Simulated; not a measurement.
Exchange energies: the exact (Fock) value of the Kohn-Sham orbitals and density-functional approximations, as 100 (|E| - |E exact|)/|E exact|, negative where the magnitude is too small. Species: Cd+ [Kr] 4d10 5s1; Rg [Rn] 5f14 6d10 7s1; Cu [Ar] 3d10 4s1; Rn3+ [Hg] 6p3. Method: non-relativistic Kohn-Sham, exchange-only PBE, spin-polarised, spherical densities, point nucleus; computed with a radial shooting solver on a logarithmic mesh with Libxc functionals. Every spin shell is full or empty, so the densities are truly spherical. Functionals are evaluated on that one density, not self-consistently.

[
 {"functional": "exact (hartree)", "Cd+": "-148.597", "Rg": "-586.827", "Cu": "-65.4897", "Rn3+": "-386.490"},
 {"functional": "LDA", "Cd+": "-4.92", "Rg": "-3.29", "Cu": "-5.61", "Rn3+": "-3.72"},
 {"functional": "B88", "Cd+": "+0.05", "Rg": "+0.02", "Cu": "+0.57", "Rn3+": "+0.03"},
 {"functional": "RPBE", "Cd+": "-0.21", "Rg": "-0.26", "Cu": "+0.39", "Rn3+": "-0.26"},
 {"functional": "PW91", "Cd+": "+0.01", "Rg": "+0.01", "Cu": "+0.52", "Rn3+": "+0.01"},
 {"functional": "OPTX", "Cd+": "+1.21", "Rg": "+2.24", "Cu": "+1.13", "Rn3+": "+1.94"},
 {"functional": "WC", "Cd+": "-0.86", "Rg": "-0.56", "Cu": "-0.58", "Rn3+": "-0.64"},
 {"functional": "AM05", "Cd+": "-4.57", "Rg": "-3.15", "Cu": "-5.06", "Rn3+": "-3.54"},
 {"functional": "G96", "Cd+": "+0.36", "Rg": "+0.45", "Cu": "+0.78", "Rn3+": "+0.43"},
 {"functional": "EV93", "Cd+": "-0.25", "Rg": "-0.61", "Cu": "+0.73", "Rn3+": "-0.56"},
 {"functional": "SCAN", "Cd+": "+0.19", "Rg": "-0.06", "Cu": "+0.60", "Rn3+": "+0.02"},
 {"functional": "TASK", "Cd+": "-2.25", "Rg": "-1.62", "Cu": "-2.39", "Rn3+": "-1.79"}
]

Run times: 4 timed runs behind this took 0.29 to 0.53 s of wall time each, on one thread of Arm Neoverse N1. The hosts were shared, so the times are rough.
